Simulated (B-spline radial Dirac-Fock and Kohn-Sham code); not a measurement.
**Magnetic form factor of the 4d shell of Sg⁶⁵⁺**

System: seaborgium as Sg⁶⁵⁺ in the configuration [Kr] 4d5 (predicted ground configuration).

Model: relativistic Hartree-Fock (Dirac-Fock) wave functions, averaged over the configuration. Program: an atomic code on a B-spline grid. ⟨j_K⟩ is the integral of the 4d radial density with the spherical Bessel function j_K(4πsr), s = sin θ/λ.

```tsv
s (Å⁻¹)	⟨j0⟩	⟨j2⟩	⟨j4⟩
0	1.0000	0.0000	0.0000
0.05	0.9986	0.0005	0.0000
0.1	0.9946	0.0022	0.0000
0.15	0.9878	0.0049	0.0000
0.2	0.9785	0.0086	0.0000
0.25	0.9666	0.0133	0.0001
0.3	0.9521	0.0190	0.0001
0.35	0.9354	0.0255	0.0002
0.4	0.9163	0.0329	0.0004
0.45	0.8952	0.0411	0.0006
0.5	0.8720	0.0499	0.0010
0.6	0.8203	0.0692	0.0019
0.7	0.7627	0.0902	0.0034
0.8	0.7006	0.1119	0.0056
0.9	0.6355	0.1337	0.0086
1	0.5688	0.1548	0.0124
1.1	0.5021	0.1744	0.0171
1.2	0.4367	0.1920	0.0228
1.4	0.3142	0.2192	0.0367
1.6	0.2088	0.2335	0.0533
```

Radial moments of the shell: ⟨r²⟩ = 0.07370, ⟨r⁴⟩ = 0.007922, ⟨r⁶⟩ = 0.001109 in powers of bohr.

Values without a named source are computed, but for edge energies of neutral atoms, which are taken from tables.
